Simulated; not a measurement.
Results of a calculation; reference values are marked as such.
Pt V, 74 electrons, occupied as [Xe] 4f14 5d6.

Level of theory: scalar-relativistic Kohn-Sham, exchange-only r2SCAN, spin-polarised, spherical densities, finite nucleus; open shells are filled with parallel spins first (spin-orbit coupling, left out, can overturn this in heavy ions); meta-GGA in the generalised Kohn-Sham scheme; Fermi nuclear charge, rms radius 5.427 fm (a radial shooting solver on a logarithmic mesh with Libxc functionals).

Energy parts (eV):
| part | energy |
|---|---|
| total | -500781.19 |
| kinetic | 558407.66 |
| electron-nucleus | -1240739.28 |
| Hartree | 191035.42 |
| exchange | -9484.99 |

Orbitals (lengths in bohr, moments of r in powers of bohr; r(max) is where P^2 peaks):
| orbital | occ. | eigenvalue (eV) | <r> | r(max) |
|---|---|---|---|---|
| 1s up | 1 | -78548.78 | 0.01715 | 0.01062 |
| 1s down | 1 | -78548.80 | 0.01715 | 0.01062 |
| 2s up | 1 | -13869.87 | 0.07235 | 0.06120 |
| 2s down | 1 | -13869.37 | 0.07234 | 0.06120 |
| 2p up | 3 | -12026.12 | 0.06523 | 0.05059 |
| 2p down | 3 | -12025.73 | 0.06523 | 0.05059 |
| 3s up | 1 | -3307.591 | 0.1869 | 0.1724 |
| 3s down | 1 | -3307.530 | 0.1869 | 0.1724 |
| 3p up | 3 | -2768.091 | 0.1880 | 0.1716 |
| 3p down | 3 | -2767.989 | 0.1880 | 0.1716 |
| 3d up | 5 | -2181.453 | 0.1705 | 0.1400 |
| 3d down | 5 | -2181.156 | 0.1705 | 0.1400 |
| 4s up | 1 | -757.3025 | 0.4150 | 0.3899 |
| 4s down | 1 | -756.8928 | 0.4151 | 0.3900 |
| 4p up | 3 | -579.4106 | 0.4415 | 0.4098 |
| 4p down | 3 | -579.0527 | 0.4415 | 0.4099 |
| 4d up | 5 | -362.0306 | 0.4681 | 0.4181 |
| 4d down | 5 | -361.5925 | 0.4679 | 0.4183 |
| 4f up | 7 | -120.9783 | 0.5165 | 0.3862 |
| 4f down | 7 | -120.2853 | 0.5136 | 0.3862 |
| 5s up | 1 | -155.0105 | 0.9547 | 0.8720 |
| 5s down | 1 | -151.7684 | 0.9464 | 0.8670 |
| 5p up | 3 | -108.2902 | 1.091 | 0.9773 |
| 5p down | 3 | -104.1909 | 1.080 | 0.9693 |
| 5d up | 5 | -53.5745 | 1.422 | 1.208 |
| 5d down | 1 | -48.7566 | 1.431 | 1.194 |
| 6s up | 0 | -42.7153 | 2.196 | 2.028 |
| 6s down | 0 | -39.3920 | 2.290 | 2.092 |
| 6p up | 0 | -31.6263 | 2.640 | 2.427 |
| 6p down | 0 | -29.6460 | 2.762 | 2.518 |

The highest occupied level is 5d down at -48.757 eV. Summed over all electrons, <r^2> = 33.38 bohr^2, which gives a Langevin (diamagnetic) susceptibility term of -26.4 x 10^-6 cm^3/mol. Spin moment in Bohr magnetons: 4. The electron density at the nucleus is 2.116e+06 e/bohr^3 (large components only). The spin density at the nucleus is -34.75 e/bohr^3 (1s -0.04, 2s -4.92, 3s 1.20, 4s 7.58, 5s -38.57). The density falls to 0.001 e/bohr^3 at r = 3.12 bohr.

Timing: the calculation behind this took 0.25 s of wall time on one thread (processor not recorded).
